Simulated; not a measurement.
The numbers below are computed, except where a source is named.
Pa73+, 18 electrons, occupied as [Ar].

Level of theory: Dirac Kohn-Sham, PBE, spin-unpolarised, spherical densities, point nucleus (a radial shooting solver on a logarithmic mesh with Libxc functionals).

Energy parts (eV):
part                       energy
total                  -567340.39
kinetic                 724424.17
electron-nucleus      -1338779.89
Hartree                  53508.87
exchange-correlation     -6493.55

Orbitals (lengths in bohr, moments of r in powers of bohr; r(max) is where P^2 peaks; r(90%) holds 90 % of the orbital's charge):
1s1/2: occ. 2; eigenvalue (eV) -119095.6; r(max) 0.008270; <r^2> 0.0002694; r(90%) 0.0256
2s1/2: occ. 2; eigenvalue (eV) -27104.93; r(max) 0.04915; <r^2> 0.003913; r(90%) 0.0900
2p1/2: occ. 2; eigenvalue (eV) -26403.22; r(max) 0.03519; <r^2> 0.002702; r(90%) 0.0780
2p3/2: occ. 4; eigenvalue (eV) -22719.47; r(max) 0.04388; <r^2> 0.003820; r(90%) 0.0909
3s1/2: occ. 2; eigenvalue (eV) -10645.05; r(max) 0.1342; <r^2> 0.02288; r(90%) 0.207
3p1/2: occ. 2; eigenvalue (eV) -10379.78; r(max) 0.1238; <r^2> 0.02028; r(90%) 0.198
3p3/2: occ. 4; eigenvalue (eV) -9402.802; r(max) 0.1393; <r^2> 0.02497; r(90%) 0.218
3d3/2: occ. 0; eigenvalue (eV) -9065.967; r(max) 0.1056; <r^2> 0.01807; r(90%) 0.191
3d5/2: occ. 0; eigenvalue (eV) -8852.822; r(max) 0.1097; <r^2> 0.01928; r(90%) 0.197
4s1/2: occ. 0; eigenvalue (eV) -5578.901; r(max) 0.2705; <r^2> 0.08094; r(90%) 0.379

The highest occupied level is 3p3/2 at -9402.8 eV. For comparison, the ionisation energy in NIST's Atomic Spectra Database is 9460 eV (theoretical). In exact Kohn-Sham theory the highest level is minus the ionisation energy, but local and semilocal functionals leave it too shallow, through self-interaction and a potential that decays too fast; potentials with the right tail come closer. The density falls to 0.001 e/bohr^3 at r = 0.47 bohr.

Run on one thread of a shared host, so times are rough (Arm Neoverse N1): 0.1 s of CPU time, 0.1 s wall, 13 iterations on 2476 mesh points.
